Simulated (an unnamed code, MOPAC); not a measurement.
C₈H₂₁N₃Sn, SMILES `C[N](C)[Sn]([CH]=C)([N](C)C)[N](C)C`, neutral singlet in the gas phase. In the def2 sets core potentials replace the inner electrons of Sn.

Z-matrix (Å, degrees):
```
Sn
N 1 2.0362
C 2 1.4389 1 119.40
H 3 1.1009 2 110.50 1 -28.64
H 3 1.1081 4 107.59 2 121.15
H 3 1.1121 4 107.59 5 114.62
C 2 1.4390 3 113.94 4 -177.10
H 7 1.1014 2 110.65 3 179.35
H 7 1.1080 8 107.32 2 -121.06
H 7 1.1121 8 107.60 9 -114.52
N 1 2.0400 2 101.89 3 40.41
C 11 1.4368 1 121.03 2 -155.63
H 12 1.1016 11 111.17 1 29.67
H 12 1.1084 13 106.93 11 -121.18
H 12 1.1122 13 107.21 14 -114.00
C 11 1.4393 12 113.88 13 179.94
H 16 1.1016 11 110.61 12 179.16
H 16 1.1082 17 107.17 11 121.01
H 16 1.1119 17 107.61 18 114.50
N 1 2.0420 2 101.08 3 162.39
C 20 1.4379 1 120.46 2 168.75
H 21 1.1012 20 111.13 1 -29.25
H 21 1.1085 22 107.06 20 121.31
H 21 1.1121 22 107.42 23 114.11
C 20 1.4396 21 113.56 22 -178.87
H 25 1.1009 20 110.57 21 177.64
H 25 1.1084 26 107.52 20 -121.32
H 25 1.1120 26 107.58 27 -114.60
C 1 2.1317 2 118.47 3 -80.34
C 29 1.3364 1 121.49 2 -82.80
H 30 1.0961 29 122.12 1 -2.52
H 29 1.0965 30 119.29 31 -179.62
H 30 1.0969 31 116.03 29 -179.97
```
Charge 0, multiplicity 1.

All levels are single points at this geometry (PBE0-D3(BJ)/def2-SVP); Pople sets use spherical d functions. Orbital energies aren't observables, and empty levels follow the basis.

AM1 in MOPAC gives HOMO (eV) = -8.13.

Question: Estimate the HOMO (eV) from each of these levels: CAM-B3LYP-D3(BJ)/def2-SVP in the unnamed code; PBE-D3(BJ)/def2-SVP in the unnamed code; PBE0-D3(BJ)/def2-SVP in the unnamed code; PM3 in MOPAC; PM6 in MOPAC; PM7 in MOPAC.

Answer: 
| level | HOMO (eV) |
|---|---|
| CAM-B3LYP-D3(BJ)/def2-SVP in the unnamed code | -6.87 |
| PBE-D3(BJ)/def2-SVP in the unnamed code | -4.24 |
| PBE0-D3(BJ)/def2-SVP in the unnamed code | -5.54 |
| PM3 in MOPAC | -8.46 |
| PM6 in MOPAC | -7.58 |
| PM7 in MOPAC | -7.35 |
